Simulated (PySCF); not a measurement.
Isomers of C6H8O4, one GFN2-xTB conformer each. Single-point energies are computed at PBE0/pcSseg-1 (PySCF, gas phase, no added dispersion term), electronic only.

Task: Rank them by PBE0/pcSseg-1 energy, lowest first (kJ/mol).
A. `[CH3:1][C@@H:2]1[O:3][C:4](=[O:5])[C@@H:6]([CH3:7])[O:8][C:9]1=[O:10]` with C1–C2–O3–C4 -160°, C2–O3–C4–O5 -176°, O3–C4–C6–C7 -91°, C4–C6–O8–C9 -39°
B. `[CH3:1][O:2][C:3](=[O:4])[C:5](=[O:6])[O:7][CH:8]1[CH2:9][CH2:10]1` with C1–O2–C3–O4 -1°, O2–C3–C5–O6 -26°, C3–C5–O7–C8 179°, C5–O7–C8–C9 -144°
C. `[O:1]=[C:2]1[CH2:3][CH2:4][CH2:5][C@H:6]([C:7](=[O:8])[OH:9])[O:10]1` with C5–C6–C7–O8 -111°, C6–C7–O9–H 179°, O1–C2–C3–C4 131°, C2–C3–C4–C5 60°, C3–C4–C5–C6 -23°, C4–C5–C6–C7 94°
D. `[CH3:1][CH2:2][C@@H:3]1[CH2:4][O:5][C:6](=[O:7])[C:8](=[O:9])[O:10]1` with C1–C2–C3–C4 -68°, C2–C3–C4–O5 -59°, C3–C4–O5–C6 -39°, C4–O5–C6–O7 175°, O5–C6–C8–O9 -150°
E. `[CH3:1][C@@H:2]1[O:3][C:4](=[O:5])[C:6](=[O:7])[O:8][C@@H:9]1[CH3:10]` with C1–C2–O3–C4 -84°, C2–O3–C4–O5 -177°, O3–C4–C6–O7 150°, C4–C6–O8–C9 5°
F. `[CH2:1]=[C:2]([CH3:3])[O:4][C:5](=[O:6])[CH2:7][O:8][CH:9]=[O:10]` with C1–C2–O4–C5 32°, C2–O4–C5–O6 -1°, O4–C5–C7–O8 13°, C5–C7–O8–C9 -81°, C7–O8–C9–O10 -3°

Result: C (0.0), A (38.7), E (57.4), D (73.6), F (122.0), B (157.2).

As drawn, the lowest has an O–H bond, which the highest lacks; the highest has a three-membered ring, which the lowest lacks. GFN2-xTB itself gives, in the same order: 0.0, 19.6, 47.1, 60.5, 116.8, 132.1. Both levels put the same isomer lowest; measured from each level's own lowest isomer, the values differ by up to 25.1 kJ/mol (COC(=O)C(=O)OC1CC1: 132.1 against 157.2).

Task: Which frontier levels, dipoles and rotational constants go with these structures?

Result: 
| SMILES | HOMO (eV, PBE0/pcSseg-1) | LUMO (eV) | dipole (D) | A, B, C (MHz) |
| --- | --- | --- | --- | --- |
| O=C1CCC[C@H](C(=O)O)O1 | -7.69 | -0.40 | 5.92 | 2167, 1173, 959.8 |
| C[C@@H]1OC(=O)[C@@H](C)OC1=O | -8.24 | -0.54 | 2.82 | 2033, 1250, 914.7 |
| C[C@@H]1OC(=O)C(=O)O[C@@H]1C | -8.11 | -1.82 | 6.70 | 2092, 1224, 978.5 |
| CC[C@@H]1COC(=O)C(=O)O1 | -8.17 | -1.86 | 6.52 | 2221, 1083, 920.4 |
| C=C(C)OC(=O)COC=O | -7.46 | -0.45 | 2.10 | 2034, 1018, 755.4 |
| COC(=O)C(=O)OC1CC1 | -7.88 | -1.42 | 0.96 | 3813, 646.4, 589.4 |

Time and hardware: 6 timed runs behind this (PBE0/pcSseg-1 NMR shielding; inputs of 18 atoms) took 27 to 99 s of wall time each (median 40 s), on one thread of AMD EPYC 9R14 or Arm Neoverse V1 (where recorded). Some hosts were shared with other jobs, which can slow a run.
